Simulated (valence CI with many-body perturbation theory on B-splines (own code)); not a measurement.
## Energy levels of Fr³⁺

Computed by configuration interaction combined with many-body perturbation theory (CI+MBPT): six valence electrons over a frozen Dirac-Fock core [Xe] 4f14 5d10, a basis of 9 s, 9 p, 8 d, 6 f, 3 g, 1 h functions for each j, with the one-electron correlation potential Σ1, the two-electron term Σ2, the three-electron term Σ3, Breit, model QED; selected CI, second order for the rest, scaled by the run's own slope (own B-spline code, finite nucleus).

No measured spectrum was set against this ion. As an estimate, levels hold to about 250 cm⁻¹ or 0.2 % of their energy and the worst to 1 %, as in measured heavy ions of charge 2 to 7. Among the levels kept, up to 820 cm⁻¹ of a level comes from second order outside the variational space, and about a tenth of that is noise between levels of different J, which matters for small intervals.

Levels 1 to 36 of 36, with energies above the lowest level, (6s^2 6p1/2^2 6p3/2^2) J=2. "Leading %" is the weight of the configuration and term that name the level; weights of strongly mixed levels are sums over their largest components and can fall short. In the jj column 3d3/2^4 stands for four electrons in 3d with j = 3/2.

| No. | Configuration | Term | J | E (cm⁻¹) | Leading % | Second component | Leading jj | g |
| --- | --- | --- | --- | --- | --- | --- | --- | --- |
| 1 | 6s2 6p4 | 3P | 2 | 0.0 | 72 | 24 % 6s2 6p4 1D | 6s^2 6p1/2^2 6p3/2^2 (95 %) | 1.375 |
| 2 | 6s2 6p4 | 1S | 0 | 12157 | 50 | 46 % 6s2 6p4 3P | 6s^2 6p1/2^2 6p3/2^2 (94 %) |  |
| 3 | 6s2 6p4 | 3P | 1 | 40149 | 96 |  | 6s^2 6p1/2 6p3/2^3 (96 %) | 1.502 |
| 4 | 6s2 6p4 | 1D | 2 | 46628 | 71 | 24 % 6s2 6p4 3P | 6s^2 6p1/2 6p3/2^3 (94 %) | 1.125 |
| 5 | 6s2 6p4 | 3P | 0 | 93911 | 49 | 45 % 6s2 6p4 1S | 6s^2 6p3/2^4 (92 %) |  |
| 6 | 6s2 6p3 6d | 3D° | 2 | 126997 | 27 | 22 % 6s2 6p3 6d 5D° | 6s^2 6p1/2^2 6p3/2 6d3/2 (90 %) | 1.090 |
| 7 | 6s2 6p3 6d | 5D° | 1 | 129010 | 37 | 22 % 6s2 6p3 6d 3P° | 6s^2 6p1/2^2 6p3/2 6d3/2 (83 %) | 1.230 |
| 8 | 6s2 6p3 6d | 5D° | 3 | 129256 | 33 | 20 % 6s2 6p3 6d 3F° | 6s^2 6p1/2^2 6p3/2 6d3/2 (70 %) | 1.246 |
| 9 | 6s2 6p3 6d | 5D° | 0 | 130207 | 45 | 41 % 6s2 6p3 6d 3P° | 6s^2 6p1/2^2 6p3/2 6d3/2 (88 %) |  |
| 10 | 6s2 6p3 6d | 3P° | 2 | 131908 | 18 | 17 % 6s 6p5 3P° | 6s^2 6p1/2^2 6p3/2 6d5/2 (73 %) | 1.327 |
| 11 | 6s2 6p3 6d | 5D° | 4 | 132400 | 42 | 36 % 6s2 6p3 6d 3F° | 6s^2 6p1/2^2 6p3/2 6d5/2 (90 %) | 1.317 |
| 12 | 6s2 6p3 7s | 5S° | 2 | 137884 | 37 | 36 % 6s2 6p3 7s 3P° | 6s^2 6p1/2^2 6p3/2 7s (88 %) | 1.609 |
| 13 | 6s2 6p3 7s | 3S° | 1 | 138227 | 21 | 17 % 6s2 6p3 7s 3D° | 6s^2 6p1/2^2 6p3/2 7s (64 %) | 1.239 |
| 14 | 6s2 6p3 6d | 3D° | 3 | 144840 | 27 | 21 % 6s2 6p3 6d 3G° | 6s^2 6p1/2^2 6p3/2 6d5/2 (64 %) | 1.111 |
| 15 | 6s2 6p3 6d | 3D° | 1 | 149309 | 20 | 12 % 6s2 6p3 7s 3S° | 6s^2 6p1/2^2 6p3/2 6d5/2 (50 %) | 1.112 |
| 16 | 6s 6p5 | 3P° | 2 | 151012 | 52 | 20 % 6s2 6p3 6d 5D° | 6s 6p1/2^2 6p3/2^3 (52 %) | 1.450 |
| 17 | 5f 6s2 6p3 | 3G | 3 | 156807 | 33 | 16 % 5f 6s2 6p3 5F | 5f5/2 6s^2 6p1/2^2 6p3/2 (90 %) | 0.984 |
| 18 | 6s 6p5 | 3P° | 1 | 158259 | 20 | 18 % 6s2 6p3 6d 3D° | 6s^2 6p1/2 6p3/2^2 6d3/2 (48 %) | 1.103 |
| 19 | 5f 6s2 6p3 | 5F | 4 | 158773 | 35 | 26 % 5f 6s2 6p3 3G | 5f5/2 6s^2 6p1/2^2 6p3/2 (49 %) | 1.194 |
| 20 | 5f 6s2 6p3 | 5F | 2 | 161137 | 42 | 21 % 5f 6s2 6p3 3F | 5f5/2 6s^2 6p1/2^2 6p3/2 (85 %) | 0.972 |
| 21 | 5f 6s2 6p3 | 5F | 5 | 161745 | 43 | 36 % 5f 6s2 6p3 3G | 5f7/2 6s^2 6p1/2^2 6p3/2 (88 %) | 1.258 |
| 22 | 5f 6s2 6p3 | 5F | 1 | 162372 | 48 | 34 % 5f 6s2 6p3 3D | 5f5/2 6s^2 6p1/2^2 6p3/2 (86 %) | 0.324 |
| 23 | 5f 6s2 6p3 | 3D | 3 | 163064 | 31 | 24 % 5f 6s2 6p3 5F | 5f7/2 6s^2 6p1/2^2 6p3/2 (88 %) | 1.193 |
| 24 | 6s2 6p3 6d | 1S° | 0 | 164702 | 40 | 34 % 6s2 6p3 6d 5D° | 6s^2 6p1/2 6p3/2^2 6d3/2 (81 %) |  |
| 25 | 6s2 6p3 6d | 3F° | 2 | 165127 | 44 | 28 % 6s2 6p3 6d 3D° | 6s^2 6p1/2 6p3/2^2 6d3/2 (89 %) | 1.006 |
| 26 | 6s2 6p3 6d | 3F° | 3 | 166876 | 49 | 36 % 6s2 6p3 6d 5D° | 6s^2 6p1/2 6p3/2^2 6d5/2 (54 %) | 1.234 |
| 27 | 6s2 6p3 6d | 3D° | 1 | 167011 | 50 | 14 % 6s 6p5 3P° | 6s^2 6p1/2 6p3/2^2 6d3/2 (65 %) | 0.882 |
| 28 | 6s2 6p3 6d | 5D° | 4 | 168897 | 41 | 36 % 6s2 6p3 6d 3G° | 6s^2 6p1/2 6p3/2^2 6d5/2 (88 %) | 1.248 |
| 29 | 6s2 6p3 6d | 3D° | 3 | 169090 | 67 | 23 % 6s2 6p3 6d 3G° | 6s^2 6p1/2 6p3/2^2 6d3/2 (48 %) | 1.184 |
| 30 | 6s2 6p3 7p | 3P | 1 | 169833 | 27 | 26 % 6s2 6p3 7p 5P | 6s^2 6p1/2^2 6p3/2 7p1/2 (90 %) | 1.531 |
| 31 | 6s2 6p3 7p | 3P | 2 | 170305 | 24 | 20 % 6s2 6p3 7p 5P | 6s^2 6p1/2^2 6p3/2 7p1/2 (88 %) | 1.283 |
| 32 | 5f 6s2 6p3 | 3F | 4 | 170681 | 33 | 24 % 5f 6s2 6p3 1G | 5f7/2 6s^2 6p1/2^2 6p3/2 (49 %) | 1.059 |
| 33 | 6s2 6p3 6d | 3D° | 1 | 172845 | 28 | 25 % 6s2 6p3 6d 1P° | 6s^2 6p1/2 6p3/2^2 6d5/2 (73 %) | 1.053 |
| 34 | 5f 6s2 6p3 | 3F | 2 | 172868 | 40 | 18 % 5f 6s2 6p3 1D | 5f7/2 6s^2 6p1/2^2 6p3/2 (79 %) | 0.964 |
| 35 | 6s2 6p3 6d | 3F° | 4 | 173513 | 61 | 19 % 6s2 6p3 6d 3G° | 6s^2 6p1/2 6p3/2^2 6d3/2 (63 %) | 1.173 |
| 36 | 6s2 6p3 6d | 3P° | 0 | 173576 | 42 | 27 % 6s2 6p3 6d 1S° | 6s^2 6p1/2 6p3/2^2 6d5/2 (67 %) |  |

The ionisation energy to 6s2 6p3 2P°_3/2 of the next ion comes out as 40.531 eV (NIST: 39.1 ± 1.7 eV (theoretical)). All 36 levels together are meant to be complete up to 173799 cm⁻¹.

The run behind this took 31 min (wall time) on one thread of Intel Xeon at 2.3 GHz. The host was shared with other jobs.
